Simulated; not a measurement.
Pd+, configuration [Kr] 4d(3/2: 4, 5/2: 4) 5s1 (not the ground configuration).

All-electron calculation, Dirac Kohn-Sham, relativistic LDA (MacDonald-Vosko exchange, VWN5 correlation), spin-unpolarised, spherical densities, finite nucleus; Fermi nuclear charge, rms radius 4.5318 fm. Program: a radial shooting solver on a logarithmic mesh with Libxc functionals.

Energy parts (eV):
total: -137014.969
kinetic: 142728.996
electron-nucleus: -331424.029
Hartree: 55279.525
exchange-correlation: -3599.461

Orbitals (lengths in bohr, moments of r in powers of bohr):
[
 {"orbital": "1s1/2", "occ.": "2", "eigenvalue (eV)": "-24032.68", "<r>": "0.03197", "small-component weight": "2.82e-02"},
 {"orbital": "2s1/2", "occ.": "2", "eigenvalue (eV)": "-3526.449", "<r>": "0.1384", "small-component weight": "5.88e-03"},
 {"orbital": "2p1/2", "occ.": "2", "eigenvalue (eV)": "-3277.214", "<r>": "0.1174", "small-component weight": "5.90e-03"},
 {"orbital": "2p3/2", "occ.": "4", "eigenvalue (eV)": "-3119.210", "<r>": "0.1223", "small-component weight": "5.67e-03"},
 {"orbital": "3s1/2", "occ.": "2", "eigenvalue (eV)": "-648.5470", "<r>": "0.3804", "small-component weight": "1.64e-03"},
 {"orbital": "3p1/2", "occ.": "2", "eigenvalue (eV)": "-549.4105", "<r>": "0.3721", "small-component weight": "1.59e-03"},
 {"orbital": "3p3/2", "occ.": "4", "eigenvalue (eV)": "-521.8409", "<r>": "0.3829", "small-component weight": "1.52e-03"},
 {"orbital": "3d3/2", "occ.": "4", "eigenvalue (eV)": "-344.8206", "<r>": "0.3560", "small-component weight": "1.41e-03"},
 {"orbital": "3d5/2", "occ.": "6", "eigenvalue (eV)": "-339.2963", "<r>": "0.3595", "small-component weight": "1.40e-03"},
 {"orbital": "4s1/2", "occ.": "2", "eigenvalue (eV)": "-100.5899", "<r>": "0.9429", "small-component weight": "4.14e-04"},
 {"orbital": "4p1/2", "occ.": "2", "eigenvalue (eV)": "-69.6284", "<r>": "1.013", "small-component weight": "3.60e-04"},
 {"orbital": "4p3/2", "occ.": "4", "eigenvalue (eV)": "-65.0788", "<r>": "1.044", "small-component weight": "3.42e-04"},
 {"orbital": "4d3/2", "occ.": "4", "eigenvalue (eV)": "-18.4939", "<r>": "1.394", "small-component weight": "2.02e-04"},
 {"orbital": "4d5/2", "occ.": "4", "eigenvalue (eV)": "-17.9760", "<r>": "1.413", "small-component weight": "1.98e-04"},
 {"orbital": "5s1/2", "occ.": "1", "eigenvalue (eV)": "-12.7851", "<r>": "2.758", "small-component weight": "5.24e-05"}
]

The highest occupied level is 5s1/2 at -12.785 eV. The electron density at the nucleus is 1.314e+05 e/bohr^3. Summed over all electrons, <r^2> = 40.10 bohr^2, which gives a Langevin (diamagnetic) susceptibility term of -31.8 x 10^-6 cm^3/mol. The density falls to 0.001 e/bohr^3 at r = 3.98 bohr.

Time and hardware: the calculation behind this took 0.17 s of wall time on one thread (processor not recorded).
